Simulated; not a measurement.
Results of a calculation; reference values are marked as such.
Md4+, 97 electrons, occupied as [Rn] 5f10 6d1 (not the ground configuration).

Code: a radial shooting solver on a logarithmic mesh with Libxc functionals. Model: scalar-relativistic Kohn-Sham, revPBE, spin-polarised, spherical densities, finite nucleus; open shells are filled with parallel spins first (spin-orbit coupling, left out, can overturn this in heavy ions); Fermi nuclear charge, rms radius 5.89 fm (estimated from 0.836 A^(1/3) + 0.57 fm).

Energy parts (hartree):
| part | energy |
|---|---|
| total | -35605.1305 |
| kinetic | 43748.8255 |
| electron-nucleus | -91677.0614 |
| Hartree | 12882.5992 |
| exchange-correlation | -559.4938 |

Orbitals (lengths in bohr, moments of r in powers of bohr; r(max) is where P^2 peaks; r(90%) holds 90 % of the orbital's charge):
orbital,occ.,eigenvalue (hartree),r(90%),<r^2>,r(max),<r^4>
1s up,1,-5375.262,0.0221,0.0001987,0.006775,1.170e-07
1s down,1,-5375.262,0.0221,0.0001987,0.006775,1.170e-07
2s up,1,-1044.672,0.0777,0.002931,0.04154,0.00001524
2s down,1,-1044.670,0.0777,0.002931,0.04154,0.00001524
2p up,3,-836.1661,0.0779,0.002774,0.03660,0.00001547
2p down,3,-836.1643,0.0779,0.002774,0.03660,0.00001547
3s up,1,-272.9118,0.189,0.01883,0.1184,0.0005362
3s down,1,-272.8868,0.189,0.01882,0.1184,0.0005361
3p up,3,-216.2324,0.202,0.02105,0.1237,0.0006937
3p down,3,-216.2056,0.202,0.02105,0.1237,0.0006937
3d up,5,-173.9723,0.190,0.01770,0.1016,0.0005440
3d down,5,-173.9507,0.190,0.01770,0.1016,0.0005439
4s up,1,-74.62677,0.393,0.08517,0.2626,0.01034
4s down,1,-74.61072,0.393,0.08518,0.2626,0.01034
4p up,3,-56.18187,0.433,0.1023,0.2854,0.01516
4p down,3,-56.16879,0.433,0.1023,0.2854,0.01516
4d up,5,-40.07695,0.457,0.1105,0.2878,0.01859
4d down,5,-40.06200,0.457,0.1105,0.2879,0.01857
4f up,7,-23.90294,0.459,0.1040,0.2457,0.01865
4f down,7,-23.87890,0.459,0.1039,0.2458,0.01860
5s up,1,-18.79919,0.782,0.3453,0.5333,0.1660
5s down,1,-18.72510,0.781,0.3444,0.5328,0.1651
5p up,3,-12.86305,0.894,0.4463,0.5981,0.2820
5p down,3,-12.77046,0.893,0.4451,0.5974,0.2807
5d up,5,-7.30119,1.05,0.5943,0.6648,0.5255
5d down,5,-7.19668,1.05,0.5933,0.6637,0.5245
5f up,7,-2.17842,1.51,1.118,0.7881,2.279
5f down,3,-2.07327,1.52,1.134,0.7871,2.372
6s up,1,-4.15516,1.68,1.570,1.100,3.481
6s down,1,-4.06177,1.68,1.580,1.102,3.533
6p up,3,-2.66948,2.08,2.368,1.319,8.099
6p down,3,-2.59170,2.09,2.396,1.323,8.324
6d up,1,-1.39235,2.94,4.568,1.745,31.74
6d down,0,-1.33647,2.99,4.709,1.758,33.77

The highest occupied level is 6d up at -37.888 eV. The spin density at the nucleus is -40.52 e/bohr^3 (1s 0.00, 2s -4.91, 3s -26.74, 4s 26.38, 5s -80.95, 6s 45.71). Spin moment in Bohr magnetons: 5.

The run behind this needed 0.36 s of wall time on one thread (processor not recorded).
